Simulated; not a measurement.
Reactions of C₆H₁₄Mg, SMILES `C[CH](C)[Mg][CH](C)C`.

Isolated molecules relaxed with PBE0-D4/def2-TZVP; ΔE leaves out vibrations. CCSD(T)/CBS is the MP2 limit (def2-TZVPP, def2-QZVPP) plus CCSD(T) − MP2 in def2-TZVPP, frozen cores. This one scheme is used for every species, atoms too. DFT in def2-TZVPP. Open shells (•) are unrestricted, without spin–orbit coupling. Spin–orbit coupling would lower the free atoms: a little for C. def2 core potentials past Kr. For Cd, Mg, Te outer-core shells are correlated without core-valence functions, so the limit isn't a true one: a few kJ/mol of doubt a bond, and 10 to 20 or more in all where bonds break to atoms. Each species was taken in one conformer, which may not be the lowest.

```tsv
reaction	ωB97X-V (kJ/mol)
`C[CH](C)[Mg][CH](C)C` → 6 C• + 14 H• + Mg (atom)	7826
`C[CH](C)[Mg][CH](C)C` + HCl → `C[CH](C)[Mg][Cl]` + `CCC`	-263
`C[CH](C)[Mg][CH](C)C` + H₂ → `C[CH](C)[MgH]` + `CCC`	-76
`C[CH](C)[Mg][CH](C)C` + H–F → `C[CH](C)[Mg][F]` + `CCC`	-242
`C[CH](C)[Mg][CH](C)C` → `C[CH](C)[MgH]` + `C=CC`	92
`C[CH](C)[Mg][CH](C)C` + `[NH2][Cd][OH]` → `CC(C)[O][Cd][NH2]` + `C[CH](C)[MgH]`	9
`C[CH](C)[Mg][CH](C)C` + NH₃ → `C[CH](C)[Mg][NH2]` + `CCC`	-109
`C[CH](C)[Mg][CH](C)C` + H₂O → `C[CH](C)[Mg][OH]` + `CCC`	-178
`C[CH](C)[Mg][CH](C)C` + `OB(O)[TeH]` → `CC(C)[Te]B(O)O` + `C[CH](C)[MgH]`	-26
```

Problem. Give the CCSD(T)/CBS values in the same order. (An estimate is asked.)

Solution. Computed: 7834, -254, -59, -229, 96, 30, -103, -169, -23 kJ/mol.

Largest T1 diagnostic: 0.016, for `[NH2][Cd][OH]`.

Wall-clock times of runs on species here (2 to 16 atoms): CCSD(T)/def2-QZVPP single point (6 runs), 0.15 to 10 s each on 2 threads, plus one NVIDIA H100 GPU for one of the runs; PBE0-D4/def2-TZVP vibrational analysis (16 runs), 0.15 s to 5.2 min each on 2 to 4 threads, plus one NVIDIA H100 GPU for 2 of the runs. They ran on various AMD EPYC, Arm Neoverse and Intel Xeon processors (where recorded). Some hosts and some GPUs were shared with other jobs. The program was a development build.
